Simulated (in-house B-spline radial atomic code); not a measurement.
Successive ionisation energies of rutherfordium; each step leads to the configuration of the next row (after the last: [Kr] 4d10 4f14 5s2 5p4). Dirac energy differences include first-order Breit, QED and recoil terms. NIST's values go from ground level to ground level; the uncertainty of those that are theory runs from under 0.1 % in few-electron ions to several per cent in heavy many-electron ones. Computed with a radial B-spline atomic code at the basis-set limit: Dirac-Hartree-Fock, average of the configuration, finite nuclei.

For ions that NIST doesn't list, the configuration is carried over from the isoelectronic series.

| ion | configuration | ionisation energy (eV) | tabulated value (eV) | tabulated kind | computed minus tabulated (eV) | highest orbital | largest mean radius (bohr) |
| --- | --- | --- | --- | --- | --- | --- | --- |
| Rf19+ | [Xe] 4f14 5d10 5f5 6s2 | 409.8 | - | - | - | 5f7/2 | 0.97713 |
| Rf20+ | [Xe] 4f14 5d10 5f4 6s2 | 439.7 | - | - | - | 5f7/2 | 0.96619 |
| Rf21+ | [Xe] 4f14 5d10 5f3 6s2 | 470.0 | - | - | - | 5f7/2 | 0.95557 |
| Rf22+ | [Xe] 4f14 5d10 5f2 6s2 | 501.0 | - | - | - | 5f7/2 | 0.94526 |
| Rf23+ | [Xe] 4f14 5d10 5f1 6s2 | 538.3 | - | - | - | 5f7/2 | 0.93524 |
| Rf24+ | [Xe] 4f14 5d10 5f1 6s1 | 563.7 | - | - | - | 5f7/2 | 0.92774 |
| Rf25+ | [Xe] 4f14 5d10 5f1 | 587.8 | - | - | - | 5f7/2 | 0.7024 |
| Rf26+ | [Xe] 4f14 5d10 | 799.9 | 791 | tabulated theory | 8.9 | 5d5/2 | 0.63558 |
| Rf27+ | [Xe] 4f14 5d9 | 835.7 | 825 | tabulated theory | 10.7 | 5d5/2 | 0.63039 |
| Rf28+ | [Xe] 4f14 5d8 | ? | ? | tabulated theory | ? | ? | ? |
| Rf29+ | [Xe] 4f14 5d7 | ? | ? | tabulated theory | ? | ? | ? |
| Rf30+ | [Xe] 4f14 5d6 | 945.5 | 936 | tabulated theory | 9.5 | 5d5/2 | 0.6166 |
| Rf31+ | [Xe] 4f14 5d5 | ? | ? | tabulated theory | ? | ? | ? |
| Rf32+ | [Xe] 4f14 5d4 | 1020.6 | 1036 | tabulated theory | -15.4 | 5d5/2 | 0.60787 |
| Rf33+ | [Xe] 4f14 5d3 | 1058.7 | 1073 | tabulated theory | -14.3 | 5d5/2 | 0.60363 |
| Rf34+ | [Xe] 4f14 5d2 | 1097.2 | 1114 | tabulated theory | -16.8 | 5d5/2 | 0.59947 |
| Rf35+ | [Xe] 4f14 5d1 | 1136.1 | 1151 | tabulated theory | -14.9 | 5d5/2 | 0.59539 |
| Rf36+ | [Xe] 4f14 | 1384.9 | - | - | - | 5p3/2 | 0.5608 |
| Rf37+ | [Kr] 4d10 4f14 5s2 5p5 | 1426.9 | - | - | - | 5p3/2 | 0.55734 |

Question: Fill in the row of Rf28+.

Answer: ionisation energy (eV): 871.9; tabulated value (eV): 860; computed minus tabulated (eV): 11.9; highest orbital: 5d5/2; largest mean radius (bohr): 0.6257.

Question: Fill in the row of Rf29+.

Answer: ionisation energy (eV): 908.5; tabulated value (eV): 899; computed minus tabulated (eV): 9.5; highest orbital: 5d5/2; largest mean radius (bohr): 0.6211.

Question: Fill in the row of Rf31+.

Answer: ionisation energy (eV): 982.9; tabulated value (eV): 972; computed minus tabulated (eV): 10.9; highest orbital: 5d5/2; largest mean radius (bohr): 0.61219.

Where a p, d or f electron is removed, the computed value is a mean over both j, so it misses the tabulated one by a part of the spin-orbit splitting; averaging over terms and missing correlation add to the gap, relatively most at low charge.

Time and hardware: 20 timed runs behind this took 0.75 to 2.1 s of wall time each (median 1.2 s), on one thread (processor not recorded).
